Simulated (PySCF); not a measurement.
**Ionisation energy of Pa⁶⁵⁺ by level of theory**

Pa⁶⁵⁺ [Ar] 3d8 (3F) → Pa⁶⁶⁺ [Ar] 3d7 (4F), as a difference of total energies. Computed with PySCF 2.14 in an uncontracted even-tempered set (16 s from 20 bohr⁻², ratio 2.5; 10 p from 26 bohr⁻², ratio 2.5; 7 d from 26 bohr⁻², ratio 2.5; 4 f from 100 bohr⁻², ratio 2.7; 3 g from 150 bohr⁻², ratio 2.7), with no relativity, point nucleus. Correlated levels: outer shells: [Ne] frozen; virtual orbitals above 40 to 60 times the deepest correlated orbital energy dropped. The calculations carry no spin-orbit coupling.

```
                method  ionisation energy (eV)
                   UHF                  7535.0
                   LDA                  7533.9
                   PBE                  7534.2
                  PBE0                  7535.0
                r2SCAN                  7536.8
                 B3LYP                  7535.1
                  MN15                  7533.2
    MP2 (outer shells)                  7536.3
SCS-MP2 (outer shells)                  7536.3
```

Spin-orbit coupling is strong in these open shells (close to jj coupling). The scalar numbers leave it out and a first-order estimate fails, so it can dominate the gap to the real levels.

All relativistic terms are absent from these numbers, so their closeness to the reference says little about the methods.

For comparison: 7510 ± 30 eV (theoretical estimate listed by NIST; NIST Atomic Spectra Database, ionization energies).
